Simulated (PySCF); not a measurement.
## Correlation energy of Ti¹⁶⁺ (titanium, charge +16)

[He] 2s2 2p2, high-spin 3P determinant. All numbers are calculated (PySCF 2.14, scalar relativity by spin-free X2C-1e, in an uncontracted even-tempered set (17 s from 2.7 bohr⁻², ratio 2.5; 10 p from 3.5 bohr⁻², ratio 2.5; 5 d from 16 bohr⁻², ratio 2.7; 5 f from 24 bohr⁻², ratio 2.7)). Frozen: nothing; 6 electrons correlated; the 14 highest virtual orbitals of each spin left out.

```tsv
level	correlation energy (mhartree)
CCSD	-220.66
(T)	-0.90
CCSD(T)	-221.56
```

Diagnostics: T1 = 0.00073, D1 = 0.0018, largest double amplitude 0.104.

Q: Is a single reference adequate?

A: Mostly. T1 lies below 0.03, but a double amplitude of this size points to a near-degeneracy that CCSD handles and MP2 describes poorly.

Run time: the PySCF run behind this took 43 s on one thread of Arm Neoverse N1. The host was shared, so the time is rough. Work shared with other runs, such as the integrals, isn't counted.
